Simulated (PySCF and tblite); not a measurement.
Values are calculated unless marked as measured or tabulated.
Stationary points of C4H5N3Si at B3LYP-D3(BJ)/def2-SVP, in Å:

Structure A

```
 1 C    -2.109   -2.043   -0.199
 2 C    -1.001   -1.555   -0.133
 3 C     0.268   -0.916   -0.053
 4 N     1.434   -1.578   -0.060
 5 N     2.328   -0.611    0.030
 6 N     1.868    0.628    0.096
 7 C     0.537    0.487    0.047
 8 Si   -0.656    1.937    0.105
 9 H    -3.084   -2.487   -0.257
10 H     3.323   -0.812    0.047
11 H     0.133    3.194    0.197
12 H    -1.550    1.807    1.289
13 H    -1.495    1.949   -1.126
```

Structure B

```
 1 C    -1.774   -2.198   -0.156
 2 C    -0.768   -1.521   -0.100
 3 C     0.393   -0.716   -0.035
 4 N     1.668   -1.203   -0.033
 5 N     2.570   -0.217    0.035
 6 N     1.919    0.904    0.078
 7 C     0.568    0.670    0.038
 8 Si   -0.712    2.043    0.079
 9 H    -2.667   -2.793   -0.205
10 H     1.969   -2.171   -0.075
11 H    -0.001    3.340    0.213
12 H    -1.635    1.840    1.232
13 H    -1.518    2.026   -1.175
```

Structure C

```
 1 C    -1.945   -2.099   -0.109
 2 C    -0.871   -1.534   -0.130
 3 C     0.361   -0.831   -0.142
 4 N     1.561   -1.427   -0.313
 5 N     2.519   -0.374   -0.225
 6 N     1.911    0.770   -0.005
 7 C     0.580    0.564   -0.021
 8 Si   -0.681    1.961    0.102
 9 H    -2.890   -2.608   -0.097
10 H     2.478   -1.357    0.541
11 H     0.044    3.226    0.379
12 H    -1.636    1.650    1.201
13 H    -1.431    2.060   -1.181
```

The path came from a restrained scan, a climbing-image band and a saddle search at GFN2-xTB; energies are PBE0/pcSseg-1 + D3(BJ)//B3LYP-D3(BJ)/def2-SVP, thermal terms GFN2-xTB.

Task: Which structure is a saddle point, and along which motion?

Result: C: one imaginary mode (1591i cm⁻¹ at GFN2-xTB, mostly on H10), along the shift of hydrogen on N5 from N5 to N4.

Task: Give their symmetry and energies above the lowest.

Result: A Cs, 0.0 kcal/mol; B Cs, 3.8 kcal/mol; C C1, 55.6 kcal/mol.

Tunnelling of the moving H, left out here, will speed the real process. In real samples such hydrogens mostly exchange between molecules or through solvent, far faster than by this path.

The calculation behind this (13 atoms in its input) needed 4.5 min of wall time on one thread of Arm Neoverse V1, with a peak memory of 0.78 GiB. The host was shared, so the time is rough.
